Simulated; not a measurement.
Gas-phase electronic energies from the program, PBE0-D4/def2-TZVP geometries. CBS: MP2 limit from def2 TZ/QZ plus the TZ coupled-cluster correction, frozen cores. DFT in def2-TZVPP. For Ga outer-core shells are correlated without core-valence functions, which leaves a few kJ/mol of doubt a bond. Scalar relativity is left out up to krypton. Each species was taken in one conformer, which may not be the lowest.

`[F][GaH][SH]` + `C=CSC=O` → `C=[CH][GaH][F]` + `O=CSS`  (formal exchange of groups at a Ga–S bond)

Question: Is it downhill or uphill in electronic energy at CCSD(T)/CBS, and by how much? (An estimate is asked.)

Answer: Computed: Uphill: ΔE = +102.6 kJ/mol.

Question: What do these levels give: ωB97X-V, ωB97M-V, CAM-B3LYP, RPA@PBE/def2-TZVPP, CCSD/def2-TZVPP, CCSD/CBS(def2)? (Estimate.)

Answer: The calculation gave: ωB97X-V 105.2, ωB97M-V 102.8, CAM-B3LYP 105.4, RPA@PBE/def2-TZVPP 99.6, CCSD/def2-TZVPP 105.5, CCSD/CBS(def2) 101.7 kJ/mol.

Question: What do rigid-rotor, harmonic-oscillator terms from PBE0-D4/def2-TZVP frequencies (298.15 K, 1 bar) make of the CCSD(T)/CBS value? (An estimate is asked.)

Answer: Computed: ΔZPE = -2.4 kJ/mol, ΔH = +101.0 kJ/mol, ΔS = 7 J/(mol·K), ΔG = +98.9 kJ/mol.

Largest T1 diagnostic among the species: 0.017.

Leaving LDA and LC-ωPBE aside and taking each functional with its dispersion term where it has one, the values, not all of them listed here, spread over 13.6 kJ/mol, from BLYP-D4 to r2SCAN-D4. LDA lies +8.4 kJ/mol from PBE without D4. At CCSD(T), def2-SVP lies +24.2 kJ/mol from the extrapolated value and def2-TZVPP +3.9 kJ/mol.

Wall times of runs on species here (5 to 9 atoms): BLYP-D4/def2-TZVPP single point (4 runs), 1.2 to 3.1 s each; CCSD(T)/def2-SVP single point (4 runs), 1.4 to 6.5 s each; wB97M-V/def2-TZVPP single point (4 runs), 6.5 to 17 s each; PBE0-D4/def2-TZVP vibrational analysis (4 runs), 62 s to 3.2 min each. They ran on 2 to 4 threads of Arm Neoverse V1 or Arm Neoverse V2 (where recorded). Some hosts were shared, and the program was a development build.
